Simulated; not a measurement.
def2 core potentials replace the inner electrons of Sn.

Species: adamantane-like cage (HSn)3(ethylSn)O6 (charge 0, multiplicity 1).

Level of theory: B3LYP-D3(BJ)/def2-SVP. No frequencies were computed at this level.

Input:
```yaml
crystal:
  periodic: [false, false, false]
  atoms:
    - { symbol: Sn, position_ang: [0.777109, 0.156482, 0.253311] }
    - { symbol: Sn, position_ang: [0.449368, -2.348891, -2.058121] }
    - { symbol: Sn, position_ang: [-1.78653, 0.156934, -2.018577] }
    - { symbol: Sn, position_ang: [-1.77848, -2.11938, 0.449265] }
    - { symbol: O, position_ang: [1.573414, -1.190848, -0.994148] }
    - { symbol: O, position_ang: [-0.516355, 1.124283, -0.972942] }
    - { symbol: O, position_ang: [-0.505665, -0.991506, 1.31914] }
    - { symbol: O, position_ang: [-2.740056, -0.92155, -0.725217] }
    - { symbol: O, position_ang: [-0.705138, -3.189644, -0.764117] }
    - { symbol: O, position_ang: [-0.715032, -1.133244, -2.996174] }
    - { symbol: H, position_ang: [1.268285, -3.388919, -3.022348] }
    - { symbol: H, position_ang: [-2.772862, 1.029208, -2.992408] }
    - { symbol: H, position_ang: [-2.747596, -3.026075, 1.408224] }
    - { symbol: C, position_ang: [1.902595, 1.569519, 1.500457] }
    - { symbol: C, position_ang: [0.984694, 2.636827, 2.015917] }
    - { symbol: H, position_ang: [2.685024, 1.949038, 0.851812] }
    - { symbol: H, position_ang: [2.327846, 0.951056, 2.284253] }
    - { symbol: H, position_ang: [1.569078, 3.322795, 2.629698] }
    - { symbol: H, position_ang: [0.536477, 3.199771, 1.200066] }
    - { symbol: H, position_ang: [0.193823, 2.214044, 2.631807] }
basis:
  gaussian: { orbitals: def2-svp }
hamiltonian:
  xc: b3lyp
  dispersion: d3bj
relax:
  max_steps: 150
```

Output:

```
Functional definition: B3LYP
3084 factors; integrals over basis functions are off by at most 3.0e-4 eV
mean field evaluation 1: about -37774.3819 eV, gradient 1.4e2 eV
mean field evaluation 2: about -37676.4162 eV, gradient 2.6e2 eV
mean field evaluation 4: about -37810.8221 eV, gradient 1.7e1 eV
mean field evaluation 8: about -37811.5475 eV, gradient 4.9e-1 eV
mean field evaluation 16: about -37811.6929 eV, gradient 1.5e-3 eV
mean field -37811.69287889 eV, -1389.5540836131 hartree, gradient 4.5e-5 eV, S^2 0.000000; 0 other end points of the search recorded, 0 dependent functions left out
reference -37811.69329048 eV, -1389.5540987389 hartree; 78, 78 occupied and 178, 178 virtual orbitals, 3084 factors
relax step   1: F+E_penalty+E_count = -37813.20026910 eV  Δ(F+E_penalty+E_count) = +0.000e0 eV  max|allowed force component| = 1.581e0 eV/Å  Δτ_max = 0.0000 Å  (32 SCF iters, accepted)
these checks for a lower state are left out or cut short: starts, cluster_reference, orbital_swaps, neighbouring_geometries, increment
3084 factors; integrals over basis functions are off by at most 3.5e-4 eV
mean field -37812.30648331 eV, -1389.5766331599 hartree, gradient 1.5e-5 eV, S^2 0.000000; 0 other end points of the search recorded, 0 dependent functions left out
reference -37812.30689799 eV, -1389.5766483990 hartree; 78, 78 occupied and 178, 178 virtual orbitals, 3084 factors
relax step   2: F+E_penalty+E_count = -37813.78934893 eV  Δ(F+E_penalty+E_count) = -5.891e-1 eV  max|allowed force component| = 2.862e-1 eV/Å  Δτ_max = 0.1499 Å  (33 SCF iters, accepted)
these checks for a lower state are left out or cut short: starts, cluster_reference, orbital_swaps, neighbouring_geometries, increment
3084 factors; integrals over basis functions are off by at most 3.4e-4 eV
mean field evaluation 32: about -37812.3109 eV, gradient 9.6e-4 eV
mean field -37812.31092340 eV, -1389.5767963300 hartree, gradient 2.0e-5 eV, S^2 0.000000; 0 other end points of the search recorded, 0 dependent functions left out
reference -37812.31133971 eV, -1389.5768116291 hartree; 78, 78 occupied and 178, 178 virtual orbitals, 3084 factors
relax step   3: F+E_penalty+E_count = -37813.78683330 eV  Δ(F+E_penalty+E_count) = +2.516e-3 eV  max|allowed force component| = 4.642e-1 eV/Å  Δτ_max = 0.2000 Å  (33 SCF iters, rejected (line search))
these checks for a lower state are left out or cut short: starts, cluster_reference, orbital_swaps, neighbouring_geometries, increment
3084 factors; integrals over basis functions are off by at most 3.4e-4 eV
mean field -37812.34367281 eV, -1389.5779998487 hartree, gradient 1.3e-5 eV, S^2 0.000000; 0 other end points of the search recorded, 0 dependent functions left out
reference -37812.34408943 eV, -1389.5780151591 hartree; 78, 78 occupied and 178, 178 virtual orbitals, 3084 factors
relax step   4: F+E_penalty+E_count = -37813.82240216 eV  Δ(F+E_penalty+E_count) = -3.305e-2 eV  max|allowed force component| = 7.491e-2 eV/Å  Δτ_max = 0.0976 Å  (35 SCF iters, accepted)
these checks for a lower state are left out or cut short: starts, cluster_reference, orbital_swaps, neighbouring_geometries, increment
3084 factors; integrals over basis functions are off by at most 3.4e-4 eV
mean field -37812.34765625 eV, -1389.5781462376 hartree, gradient 1.2e-5 eV, S^2 0.000000; 0 other end points of the search recorded, 0 dependent functions left out
reference -37812.34807392 eV, -1389.5781615867 hartree; 78, 78 occupied and 178, 178 virtual orbitals, 3084 factors
relax step   5: F+E_penalty+E_count = -37813.82436600 eV  Δ(F+E_penalty+E_count) = -1.964e-3 eV  max|allowed force component| = 6.163e-2 eV/Å  Δτ_max = 0.0388 Å  (35 SCF iters, accepted)
these checks for a lower state are left out or cut short: starts, cluster_reference, orbital_swaps, neighbouring_geometries, increment
3084 factors; integrals over basis functions are off by at most 3.4e-4 eV
mean field -37812.34962982 eV, -1389.5782187648 hartree, gradient 1.3e-5 eV, S^2 0.000000; 0 other end points of the search recorded, 0 dependent functions left out
reference -37812.35004762 eV, -1389.5782341188 hartree; 78, 78 occupied and 178, 178 virtual orbitals, 3084 factors
relax step   6: F+E_penalty+E_count = -37813.82550715 eV  Δ(F+E_penalty+E_count) = -1.141e-3 eV  max|allowed force component| = 4.291e-2 eV/Å  Δτ_max = 0.0437 Å  (34 SCF iters, accepted)
these checks for a lower state are left out or cut short: starts, cluster_reference, orbital_swaps, neighbouring_geometries, increment
3084 factors; integrals over basis functions are off by at most 3.4e-4 eV
mean field -37812.35039922 eV, -1389.5782470399 hartree, gradient 2.7e-5 eV, S^2 0.000000; 0 other end points of the search recorded, 0 dependent functions left out
reference -37812.35081728 eV, -1389.5782624031 hartree; 78, 78 occupied and 178, 178 virtual orbitals, 3084 factors
relax step   7: F+E_penalty+E_count = -37813.82578650 eV  Δ(F+E_penalty+E_count) = -2.794e-4 eV  max|allowed force component| = 4.917e-3 eV/Å  Δτ_max = 0.0154 Å  (27 SCF iters, accepted)
these checks for a lower state are left out or cut short: starts, cluster_reference, orbital_swaps, neighbouring_geometries, increment
3084 factors; integrals over basis functions are off by at most 3.4e-4 eV
mean field evaluation 64: about -37812.3509 eV, gradient 3.8e-1 eV
mean field -37812.35121262 eV, -1389.5782769314 hartree, gradient 1.2e-5 eV, S^2 0.000000; 0 other end points of the search recorded, 0 dependent functions left out
reference -37812.35163102 eV, -1389.5782923077 hartree; 78, 78 occupied and 178, 178 virtual orbitals, 3084 factors
relax step   8: F+E_penalty+E_count = -37813.82589903 eV  Δ(F+E_penalty+E_count) = -1.125e-4 eV  max|allowed force component| = 6.442e-3 eV/Å  Δτ_max = 0.0210 Å  (34 SCF iters, accepted)
3084 factors; integrals over basis functions are off by at most 3.4e-4 eV
mean field -37812.35121262 eV, -1389.5782769314 hartree, gradient 1.2e-5 eV, S^2 0.000000; 1 other end points of the search recorded, 0 dependent functions left out
reference -37812.35163102 eV, -1389.5782923077 hartree; 78, 78 occupied and 178, 178 virtual orbitals, 3084 factors
Total energy: -37813.82631744 eV, -1389.6324860339 hartree
Atom 0 at     0.652768     0.181552     0.299053 Å, force     0.001932     0.000403    -0.004456 eV/Å
Atom 1 at     0.520801    -2.327869    -2.042529 Å, force     0.001925    -0.000772    -0.002213 eV/Å
Atom 2 at    -1.845101     0.147576    -2.065161 Å, force    -0.001095     0.000737    -0.000558 eV/Å
Atom 3 at    -1.835600    -2.187696     0.437057 Å, force     0.000921    -0.001711     0.000851 eV/Å
Atom 4 at     1.603124    -1.104623    -0.902688 Å, force     0.000309     0.002378     0.001948 eV/Å
Atom 5 at    -0.582916     1.177962    -0.924675 Å, force    -0.000129    -0.000404     0.001092 eV/Å
Atom 6 at    -0.572250    -0.974567     1.382296 Å, force    -0.000012     0.001341    -0.000139 eV/Å
Atom 7 at    -2.865046    -0.999881    -0.790961 Å, force     0.000042    -0.000402     0.000070 eV/Å
Atom 8 at    -0.682653    -3.281073    -0.769569 Å, force    -0.002205    -0.000258     0.001171 eV/Å
Atom 9 at    -0.690155    -1.127054    -3.076328 Å, force    -0.001033    -0.000697    -0.000741 eV/Å
Atom 10 at     1.446999    -3.368315    -3.018108 Å, force    -0.000595    -0.000030     0.000580 eV/Å
Atom 11 at    -2.835781     1.106368    -3.061015 Å, force    -0.000111    -0.000672    -0.000470 eV/Å
Atom 12 at    -2.816692    -3.117768     1.468994 Å, force     0.000264     0.000797    -0.000503 eV/Å
Atom 13 at     1.877401     1.515130     1.460092 Å, force     0.002889    -0.001928    -0.000292 eV/Å
Atom 14 at     1.059087     2.673031     2.030666 Å, force     0.001117     0.006442     0.000185 eV/Å
Atom 15 at     2.672462     1.855750     0.779810 Å, force    -0.001564    -0.001419     0.001433 eV/Å
Atom 16 at     2.343429     0.900079     2.244247 Å, force    -0.000076    -0.000781    -0.001163 eV/Å
Atom 17 at     1.709514     3.363942     2.592760 Å, force    -0.005781    -0.004588     0.000551 eV/Å
Atom 18 at     0.562692     3.250318     1.235804 Å, force     0.001516    -0.000441    -0.001548 eV/Å
Atom 19 at     0.277915     2.317040     2.720152 Å, force     0.001684     0.002004     0.004201 eV/Å
Dipole moment:     0.202434     0.252191     0.214043 e Å
```

Cost: roughly 7 core-minutes.
